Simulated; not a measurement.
Species: Os III. Configuration: [Xe] 4f14 5d6.

Calculated with a radial shooting solver on a logarithmic mesh with Libxc functionals: Dirac Kohn-Sham, PBE, spin-unpolarised, spherical densities, point nucleus; open shells are shared between the two j in proportion to 2j + 1.

Energy parts (hartree):
| part | energy |
|---|---|
| total | -17280.7982 |
| kinetic | 19622.4979 |
| electron-nucleus | -43260.8133 |
| Hartree | 6697.9402 |
| exchange-correlation | -340.4230 |

Orbitals (lengths in bohr, moments of r in powers of bohr; <r^-3> diverges for s and p1/2; r(90%) holds 90 % of the orbital's charge):
| orbital | occ. | eigenvalue (hartree) | r(90%) | <r^-3> | <1/r> |
|---|---|---|---|---|---|
| 1s1/2 | 2 | -2711.636 | 0.0323 | - | 90.52 |
| 2s1/2 | 2 | -472.4204 | 0.116 | - | 22.11 |
| 2p1/2 | 2 | -452.2607 | 0.102 | - | 22.06 |
| 2p3/2 | 4 | -395.9814 | 0.113 | 17910 | 18.31 |
| 3s1/2 | 2 | -110.4126 | 0.284 | - | 8.115 |
| 3p1/2 | 2 | -101.4108 | 0.276 | - | 8.027 |
| 3p3/2 | 4 | -89.13758 | 0.297 | 4097 | 7.055 |
| 3d3/2 | 4 | -74.08988 | 0.270 | 711.4 | 6.951 |
| 3d5/2 | 6 | -71.43193 | 0.276 | 599.1 | 6.724 |
| 4s1/2 | 2 | -23.79714 | 0.620 | - | 3.419 |
| 4p1/2 | 2 | -20.02191 | 0.634 | - | 3.308 |
| 4p3/2 | 4 | -17.13923 | 0.682 | 963.8 | 2.970 |
| 4d3/2 | 4 | -10.95298 | 0.722 | 148.0 | 2.760 |
| 4d5/2 | 6 | -10.41912 | 0.739 | 121.9 | 2.680 |
| 4f5/2 | 6 | -2.59163 | 0.902 | 23.60 | 2.257 |
| 4f7/2 | 8 | -2.48853 | 0.916 | 22.47 | 2.225 |
| 5s1/2 | 2 | -3.98626 | 1.44 | - | 1.348 |
| 5p1/2 | 2 | -2.82438 | 1.60 | - | 1.219 |
| 5p3/2 | 4 | -2.37533 | 1.75 | 147.3 | 1.099 |
| 5d3/2 | 2.4 | -0.86754 | 2.57 | 12.04 | 0.7821 |
| 5d5/2 | 3.6 | -0.82552 | 2.66 | 9.614 | 0.7547 |

The highest occupied level is 5d5/2 at -22.463 eV. Summed over all electrons, <r^2> = 42.63 bohr^2, which gives a Langevin (diamagnetic) susceptibility term of -33.8 x 10^-6 cm^3/mol.

The run behind this took 0.17 s of wall time on one thread (processor not recorded).
